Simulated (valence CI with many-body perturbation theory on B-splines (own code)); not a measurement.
## Questions on Ra XXIV

Computed by configuration interaction combined with many-body perturbation theory (CI+MBPT): five valence electrons over a frozen Dirac-Fock core [Kr] 4d10 4f14, radial functions for each j: 11 s, 11 p, 10 d, 8 f, 5 g, 2 h, with the one-electron correlation potential Σ1, the two-electron term Σ2, the three-electron term Σ3, Breit, model QED; selected CI, second order for the rest, scaled by the run's own slope (own B-spline code, finite nucleus).

No measured levels were compared; by estimate levels hold to about 250 cm⁻¹ or 0.2 % of their energy and the worst to 1 %, as in measured heavy ions of charge 2 to 7; those with d or f electrons hold less well. The list stops below the first excitations out of the core.

Levels are named by their leading jj configuration (3d3/2^4 stands for four electrons in 3d with j = 3/2), which in mixed levels can hold well under half, so a name can repeat and another be missing.

Rates and lifetimes use the calculated energies. Strong lines usually hold to 10 to 20 %, long lifetimes can be off by a factor of two.

What is the ground level?

(5s^2 5p1/2^2 5p3/2) J=3/2, composition 46 % 5s2.5p3 2P° + 27 % 5s2.5p3 4S° + 26 % 5s2.5p3 2D°, g = 1.369.

Name the longest-lived excited levels whose lifetime is computed, and their main decay.

(5s^2 5p1/2 5p3/2^2) J=5/2 at 395400 cm⁻¹ lives 3.87 μs, mostly by M1 to (5s^2 5p1/2^2 5p3/2) J=3/2; (5s^2 5p1/2 5p3/2^2) J=1/2 at 426150 cm⁻¹ lives 1.40 μs, mostly by M1 to (5s^2 5p1/2^2 5p3/2) J=3/2; (5s^2 5p1/2 5p3/2^2) J=3/2 at 371150 cm⁻¹ lives 1.02 μs, mostly by M1 to (5s^2 5p1/2^2 5p3/2) J=3/2.

What is the ionisation energy?

640.7 eV; NIST lists 660 ± 30 eV (theoretical).

Where does the other parity begin?

At (5s^2 5p1/2^2 5d3/2) J=3/2, 730790 cm⁻¹.

How well does LS coupling describe the low levels?

Among the lowest 8 levels the leading LS term, summed over configurations, holds 60 % on average. For single configurations the figures are 57 % in LS and 87 % in jj coupling. Terms mix most in the J = 3/2 level at 730790 cm⁻¹, where the leading one holds 38 %.

The calculation behind this took 1.9 min on one thread of Arm Neoverse V2. The host was shared with other jobs, which can slow a run.
